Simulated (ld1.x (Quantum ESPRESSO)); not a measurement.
**How hard is this Pt TM potential?**

platinum, norm-conserving Troullier–Martins (Kleinman–Bylander form), made with ld1.x (Quantum ESPRESSO) 7.5 (PW91, scalar-relativistic). Core [Kr] 4d10 4f14, reference 5s2 5p6 5d9 6s0.5 6p0.5. Waves: 5s (bound): rc 1.15 bohr; 5p (bound): rc 1.30 bohr; 5d (bound): rc 1.50 bohr. Local part: all-electron potential smoothed inside 1.35 bohr (lloc = -1). Core correction: a·sin(br)/r model core inside 1.10 bohr.

Occupied shells without a wave of their own: 6p, 6s. They enter only through the test configuration that unscreens the potential, and ld1.x also counts them in the model core charge.

The pseudo-atom Hamiltonian at the reference potential is diagonalised in spherical Bessel functions j_l(qr) that vanish at 20 bohr, with q² up to the cutoff. All-electron valence levels (Ry): 5s -7.5715, 6s -0.4799, 5p -4.2039, 6p -0.1040, 5d -0.5333.

**Question.** How do the lowest levels (Ry) of each channel move with the cutoff, and are there ghosts?

**Answer.**

```tsv
cutoff (Ry)	s #1	s #2	s #3	p #1	p #2	d #1	d #2	f #1	Σ f·Δε (mRy)
8	-6.6558	-0.3974	-0.0251	-2.9031	-0.0572	-0.0146	0.0493	0.0846	14376.1
15	-6.7200	-0.4297	-0.0277	-3.9867	-0.0938	-0.2703	0.0335	0.0846	5411.2
21	-6.9392	-0.4367	-0.0281	-4.1099	-0.1023	-0.4485	0.0319	0.0846	2621.6
30	-7.2464	-0.4574	-0.0294	-4.1210	-0.1038	-0.5184	0.0315	0.0846	1300.4
45	-7.5030	-0.4791	-0.0308	-4.1715	-0.1047	-0.5330	0.0314	0.0846	341.4
60	-7.5244	-0.4807	-0.0309	-4.1969	-0.1053	-0.5331	0.0314	0.0846	144.0
80	-7.5374	-0.4837	-0.0311	-4.2007	-0.1054	-0.5334	0.0314	0.0846	91.3
100	-7.5609	-0.4884	-0.0314	-4.2021	-0.1055	-0.5334	0.0314	0.0846	33.0
140	-7.5691	-0.4901	-0.0315	-4.2038	-0.1056	-0.5334	0.0314	0.0846	5.7
200	-7.5713	-0.4904	-0.0316	-4.2039	-0.1056	-0.5334	0.0314	0.0846	0.6
260	-7.5715	-0.4904	-0.0316	-4.2039	-0.1056	-0.5334	0.0314	0.0846	0.2
400	-7.5716	-0.4905	-0.0316	-4.2039	-0.1056	-0.5334	0.0314	0.0846	0.0
```

Result: no extra level below or beside the all-electron valence levels (s, p, d, f tested); 10 mRy is reached at 120 Ry and 1 mRy at 200 Ry.

ld1.x takes every shell without a wave as core, so the model core holds the 6p, 6s electrons as well and exchange and correlation see them twice. This cancels in the reference configuration, but the file is broken for other ones, and its errors say nothing about a proper core correction. Its largest configuration-test error is -653 meV.

Cost: the calculation behind this took 3.6 s (wall time) on one thread (processor not recorded).
